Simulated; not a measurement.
CH2CuF2 (charge +1), closed shell: a pair in one relaxed arrangement.

Input (in.yaml):

```yaml
crystal:
  periodic: [false, false, false]
  atoms:
    - {symbol: Cu, position_ang: [-0.176126, 0.459518, -2.187996]}
    - {symbol: F, position_ang: [-0.769072, 0.814845, -0.066098]}
    - {symbol: C, position_ang: [0.043768, -0.114419, 0.545424]}
    - {symbol: F, position_ang: [0.720564, -0.691647, -0.507988]}
    - {symbol: H, position_ang: [0.755545, 0.400124, 1.188098]}
    - {symbol: H, position_ang: [-0.574679, -0.868420, 1.028559]}
basis:
  gaussian: {orbitals: STO-3G}
total_charge: 1
hamiltonian: {xc: pbe, dispersion: d4}
```

Command:

```bash
dft run in.yaml --threads 4 --pin off --events-out ev --progress --plain --max-ram 9574MiB
```

Output of the program:

```
Functional definition: PBE
  name "PBE"
  cite "Perdew, Burke & Ernzerhof, Phys. Rev. Lett. 77, 3865 (1996) doi:10.1103/PhysRevLett.77.3865"
  parent pbe
  parameter kappa = 0.804
  parameter beta = 0.06672455060314922
  exchange = pbe_x(kappa = kappa, mu = beta*pi^2/3)
  correlation = pbe_c(beta = beta)
398 factors; integrals over basis functions are off by at most 2.0e-4 eV
mean field evaluation 1: about -49871.5088 eV, gradient 6.4e1 eV
mean field evaluation 2: about -50074.7696 eV, gradient 1.2e2 eV
mean field evaluation 4: about -50275.1717 eV, gradient 1.7e2 eV
mean field evaluation 8: about -50361.8740 eV, gradient 1.5e2 eV
mean field evaluation 16: about -50512.7294 eV, gradient 4.5e0 eV
mean field evaluation 32: about -50513.0570 eV, gradient 1.1e-1 eV
mean field evaluation 64: about -50513.0667 eV, gradient 9.4e-1 eV
mean field evaluation 96: about -50513.0706 eV, gradient 4.3e-1 eV
mean field evaluation 128: about -50513.0866 eV, gradient 1.8e-1 eV
mean field evaluation 160: about -50512.7703 eV, gradient 5.9e0 eV
mean field evaluation 192: about -50513.0570 eV, gradient 2.6e-1 eV
mean field evaluation 224: about -50513.0767 eV, gradient 4.1e-1 eV
mean field evaluation 256: about -50513.0557 eV, gradient 6.5e-4 eV
mean field evaluation 288: about -50513.0556 eV, gradient 4.3e-2 eV
mean field evaluation 320: about -50513.0566 eV, gradient 4.1e-2 eV
mean field evaluation 352: about -50513.0276 eV, gradient 1.2e0 eV
mean field -50513.05829855 eV, -1856.3206534909 hartree, gradient 7.2e-6 eV, S^2 0.000000; 10 other end points of the search recorded, 0 dependent functions left out
reference -50513.05832214 eV, -1856.3206543579 hartree; 27, 27 occupied and 8, 8 virtual orbitals, 398 factors
Total energy: -50513.13635150 eV, -1856.3235218842 hartree
```

The lines “mean field evaluation” count trial sets of orbitals through the whole run, from several starts and some on an approximate energy, so they need not fall steadily or lie above the final value.

Hardware: 4 CPU threads of an Arm Neoverse V2, shared host. Wall time about 15 s.
